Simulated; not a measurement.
Ta+, 72 electrons, occupied as [Xe] 4f14 5d3 6s1 (the NIST ground configuration).

All-electron calculation, Dirac Kohn-Sham, XLYP, spin-unpolarised, spherical densities, finite nucleus; open shells fill j = l - 1/2 first; Fermi nuclear charge, rms radius 5.3507 fm. Program: a radial shooting solver on a logarithmic mesh with Libxc functionals.

Energy parts (eV):
total: -425183.41
kinetic: 477118.44
electron-nucleus: -1059740.38
Hartree: 166119.56
exchange-correlation: -8681.03

Orbitals (lengths in bohr, moments of r in powers of bohr):
| orbital | occ. | eigenvalue (eV) | <r^2> | small-component weight |
|---|---|---|---|---|
| 1s1/2 | 2 | -67272.25 | 0.0004788 | 7.56e-02 |
| 2s1/2 | 2 | -11556.61 | 0.007317 | 1.71e-02 |
| 2p1/2 | 2 | -11047.44 | 0.005232 | 1.72e-02 |
| 2p3/2 | 4 | -9776.768 | 0.006435 | 1.55e-02 |
| 3s1/2 | 2 | -2652.236 | 0.04786 | 5.61e-03 |
| 3p1/2 | 2 | -2425.395 | 0.04397 | 5.55e-03 |
| 3p3/2 | 4 | -2151.865 | 0.05059 | 5.09e-03 |
| 3d3/2 | 4 | -1767.916 | 0.03932 | 4.97e-03 |
| 3d5/2 | 6 | -1708.331 | 0.04114 | 4.84e-03 |
| 4s1/2 | 2 | -545.8056 | 0.2378 | 1.84e-03 |
| 4p1/2 | 2 | -452.2136 | 0.2458 | 1.75e-03 |
| 4p3/2 | 4 | -389.1950 | 0.2818 | 1.57e-03 |
| 4d3/2 | 4 | -235.2115 | 0.3096 | 1.38e-03 |
| 4d5/2 | 6 | -223.6355 | 0.3233 | 1.33e-03 |
| 5s1/2 | 2 | -79.5104 | 1.366 | 3.98e-04 |
| 5p1/2 | 2 | -52.4260 | 1.695 | 3.22e-04 |
| 5p3/2 | 4 | -43.6872 | 2.009 | 2.75e-04 |
| 4f5/2 | 6 | -32.3561 | 0.5124 | 9.12e-04 |
| 4f7/2 | 8 | -30.3741 | 0.5318 | 8.91e-04 |
| 6s1/2 | 1 | -11.5268 | 10.81 | 5.16e-05 |
| 5d3/2 | 3 | -10.5902 | 5.224 | 1.14e-04 |
| 5d5/2 | 0 | -9.9663 | 5.644 | 1.05e-04 |
| 6p1/2 | 0 | -7.1090 | 17.21 | 3.18e-05 |
| 6p3/2 | 0 | -6.4204 | 20.01 | 2.76e-05 |

The highest occupied level is 5d3/2 at -10.590 eV. For comparison, the ionisation energy in NIST's Atomic Spectra Database is 16.2 eV (semi-empirical). In exact Kohn-Sham theory the highest level is minus the ionisation energy, but local and semilocal functionals leave it too shallow, through self-interaction and a potential that decays too fast; potentials with the right tail come closer. The electron density at the nucleus is 1.313e+06 e/bohr^3. Summed over all electrons, <r^2> = 54.09 bohr^2, which gives a Langevin (diamagnetic) susceptibility term of -42.8 x 10^-6 cm^3/mol.

Beside tabulated values, note that spin-unpolarised runs miss the spin-polarisation part of the exchange energy of open shells.

The calculation behind this took 0.21 s on one thread (processor not recorded).
